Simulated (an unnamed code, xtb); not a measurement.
Species: C₃H, net charge 1, singlet state. SMILES: [C][C][CH+]

Atoms: H1, C2, C3, C4. Bonds: H1-C2, C2-C3, C3-C4.

Optimised bond lengths (Å) and angles (degrees) at several levels: GFN-FF with xtb; GFN2-xTB with xtb; HF/def2-TZVP with the unnamed code; SVWN5/def2-TZVP with the unnamed code; PBE/def2-TZVP with the unnamed code; r2SCAN/def2-TZVP with the unnamed code; wB97X-V/def2-TZVP with the unnamed code.

| coordinate | GFN-FF | GFN2-xTB | HF/def2-TZVP | SVWN5/def2-TZVP | PBE/def2-TZVP | r2SCAN/def2-TZVP | wB97X-V/def2-TZVP |
|---|---|---|---|---|---|---|---|
| H1-C2 | 1.089 | 1.086 | (withheld) | 1.096 | 1.090 | 1.082 | 1.084 |
| C2-C3 | 1.264 | 1.247 | (withheld) | 1.236 | 1.242 | 1.233 | 1.224 |
| C3-C4 | 1.229 | 1.307 | (withheld) | 1.340 | 1.351 | 1.342 | 1.339 |
| H1-C2-C3 | 180.0 | 179.9 | (withheld) | 180.0 | 180.0 | 180.0 | 180.0 |
| C2-C3-C4 | 180.0 | 179.2 | (withheld) | 180.0 | 180.0 | 180.0 | 180.0 |

**Question.** Some entries are withheld; supply them.

**Answer.** 
- H1-C2, HF/def2-TZVP: 1.071
- C2-C3, HF/def2-TZVP: 1.204
- C3-C4, HF/def2-TZVP: 1.332
- H1-C2-C3, HF/def2-TZVP: 180.0
- C2-C3-C4, HF/def2-TZVP: 180.0
